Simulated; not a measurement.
All-electron atom: Md XLIX in [Kr] 4d10 4f7.

Method: scalar-relativistic Kohn-Sham, PBE, spin-unpolarised, spherical densities, point nucleus; computed with a radial shooting solver on a logarithmic mesh with Libxc functionals.

Energy parts (eV):
total: -930255.51
kinetic: 1159133.30
electron-nucleus: -2293528.03
Hartree: 216992.97
exchange-correlation: -12853.75

Orbitals (lengths in bohr, moments of r in powers of bohr; r(max) is where P^2 peaks; r(90%) holds 90 % of the orbital's charge):
orbital  occ.  eigenvalue (eV)      <r>  r(90%)    r(max)
1s          2        -148837.0  0.01176  0.0221  0.006740
2s          2        -30591.78  0.04937  0.0775   0.04142
2p          6        -24826.10  0.04749  0.0779   0.03659
3s          2        -9484.817   0.1274   0.187    0.1180
3p          6        -7914.129   0.1338   0.200    0.1233
3d         10        -6772.153   0.1222   0.189    0.1013
4s          2        -3923.033   0.2654   0.377    0.2573
4p          6        -3385.518   0.2863   0.410    0.2777
4d         10        -2939.068   0.2894   0.423    0.2765
4f          7        -2523.222   0.2692   0.403    0.2298

The highest occupied level is 4f at -2523.2 eV. The density falls to 0.001 e/bohr^3 at r = 0.87 bohr. Summed over all electrons, <r^2> = 2.611 bohr^2, which gives a Langevin (diamagnetic) susceptibility term of -2.07 x 10^-6 cm^3/mol.

Cost: the calculation behind this took 0.13 s on one thread (processor not recorded).
